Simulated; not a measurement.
All-electron atom: the neptunium ion Np3+ in [Xe] 4f14 5d10 5f5 6s1 6p6 (not the ground configuration).

Method: scalar-relativistic Kohn-Sham, LDA (Slater exchange, Perdew-Wang correlation), spin-polarised, spherical densities, finite nucleus; open shells are filled with parallel spins first (spin-orbit coupling, left out, can overturn this in heavy ions); Fermi nuclear charge, rms radius 5.7436 fm; computed with a radial shooting solver on a logarithmic mesh with Libxc functionals.

Energy parts (eV):
total: -781815.59
kinetic: 922027.43
electron-nucleus: -1979776.22
Hartree: 288625.86
exchange-correlation: -12692.65

Orbitals (lengths in bohr, moments of r in powers of bohr; <r^-3> diverges for s and p1/2; r(max) is where P^2 peaks):
1s up: occ. 1; eigenvalue (eV) -118960.3; <r^2> 0.0002543; <1/r> 124.9; r(max) 0.007980
1s down: occ. 1; eigenvalue (eV) -118960.2; <r^2> 0.0002543; <1/r> 124.9; r(max) 0.007980
2s up: occ. 1; eigenvalue (eV) -22358.23; <r^2> 0.003793; <1/r> 29.45; r(max) 0.04755
2s down: occ. 1; eigenvalue (eV) -22358.16; <r^2> 0.003793; <1/r> 29.45; r(max) 0.04755
2p up: occ. 3; eigenvalue (eV) -18531.20; <r^2> 0.003406; <r^-3> 49700; <1/r> 24.48; r(max) 0.04072
2p down: occ. 3; eigenvalue (eV) -18531.14; <r^2> 0.003406; <r^-3> 49700; <1/r> 24.48; r(max) 0.04072
3s up: occ. 1; eigenvalue (eV) -5682.784; <r^2> 0.02429; <1/r> 10.85; r(max) 0.1347
3s down: occ. 1; eigenvalue (eV) -5682.276; <r^2> 0.02429; <1/r> 10.85; r(max) 0.1346
3p up: occ. 3; eigenvalue (eV) -4622.715; <r^2> 0.02613; <r^-3> 12100; <1/r> 9.454; r(max) 0.1376
3p down: occ. 3; eigenvalue (eV) -4622.192; <r^2> 0.02613; <r^-3> 12100; <1/r> 9.455; r(max) 0.1376
3d up: occ. 5; eigenvalue (eV) -3713.336; <r^2> 0.02177; <r^-3> 1333; <1/r> 8.763; r(max) 0.1125
3d down: occ. 5; eigenvalue (eV) -3712.909; <r^2> 0.02177; <r^-3> 1333; <1/r> 8.764; r(max) 0.1125
4s up: occ. 1; eigenvalue (eV) -1473.994; <r^2> 0.1119; <1/r> 4.741; r(max) 0.2996
4s down: occ. 1; eigenvalue (eV) -1473.578; <r^2> 0.1119; <1/r> 4.741; r(max) 0.2996
4p up: occ. 3; eigenvalue (eV) -1127.577; <r^2> 0.1310; <r^-3> 3202; <1/r> 4.161; r(max) 0.3206
4p down: occ. 3; eigenvalue (eV) -1127.182; <r^2> 0.1309; <r^-3> 3201; <1/r> 4.161; r(max) 0.3207
4d up: occ. 5; eigenvalue (eV) -782.9477; <r^2> 0.1427; <r^-3> 322.0; <1/r> 3.759; r(max) 0.3236
4d down: occ. 5; eigenvalue (eV) -782.5164; <r^2> 0.1426; <r^-3> 322.1; <1/r> 3.760; r(max) 0.3236
4f up: occ. 7; eigenvalue (eV) -419.3293; <r^2> 0.1412; <r^-3> 72.28; <1/r> 3.418; r(max) 0.2801
4f down: occ. 7; eigenvalue (eV) -418.7544; <r^2> 0.1411; <r^-3> 72.30; <1/r> 3.418; r(max) 0.2802
5s up: occ. 1; eigenvalue (eV) -348.2686; <r^2> 0.4773; <1/r> 2.147; r(max) 0.6206
5s down: occ. 1; eigenvalue (eV) -346.5036; <r^2> 0.4753; <1/r> 2.153; r(max) 0.6200
5p up: occ. 3; eigenvalue (eV) -240.3946; <r^2> 0.6093; <r^-3> 768.0; <1/r> 1.848; r(max) 0.6904
5p down: occ. 3; eigenvalue (eV) -238.1316; <r^2> 0.6056; <r^-3> 774.5; <1/r> 1.855; r(max) 0.6892
5d up: occ. 5; eigenvalue (eV) -128.1940; <r^2> 0.8495; <r^-3> 62.78; <1/r> 1.532; r(max) 0.7807
5d down: occ. 5; eigenvalue (eV) -125.3370; <r^2> 0.8427; <r^-3> 63.62; <1/r> 1.540; r(max) 0.7781
6s up: occ. 1; eigenvalue (eV) -74.4560; <r^2> 2.276; <1/r> 0.9230; r(max) 1.317
6s down: occ. 0; eigenvalue (eV) -71.0638; <r^2> 2.316; <1/r> 0.9148; r(max) 1.319
6p up: occ. 3; eigenvalue (eV) -48.0322; <r^2> 3.374; <r^-3> 130.5; <1/r> 0.7437; r(max) 1.567
6p down: occ. 3; eigenvalue (eV) -45.3371; <r^2> 3.505; <r^-3> 123.2; <1/r> 0.7279; r(max) 1.582
5f up: occ. 5; eigenvalue (eV) -28.3271; <r^2> 2.185; <r^-3> 6.349; <1/r> 0.9795; r(max) 1.026
5f down: occ. 0; eigenvalue (eV) -25.1706; <r^2> 2.338; <r^-3> 6.213; <1/r> 0.9643; r(max) 1.021

The highest occupied level is 5f up at -28.327 eV. The configuration is held as typed, so some empty levels lie below it. Summed over all electrons, <r^2> = 51.76 bohr^2, which gives a Langevin (diamagnetic) susceptibility term of -41 x 10^-6 cm^3/mol. Spin moment in Bohr magnetons: 6. The electron density at the nucleus is 7.431e+06 e/bohr^3 (large components only). The spin density at the nucleus is 1567 e/bohr^3 (1s 5, 2s -1, 3s -9, 4s 7, 5s -45, 6s 1610). The density falls to 0.001 e/bohr^3 at r = 3.58 bohr.

The run behind this took 0.28 s of wall time on one thread (processor not recorded).
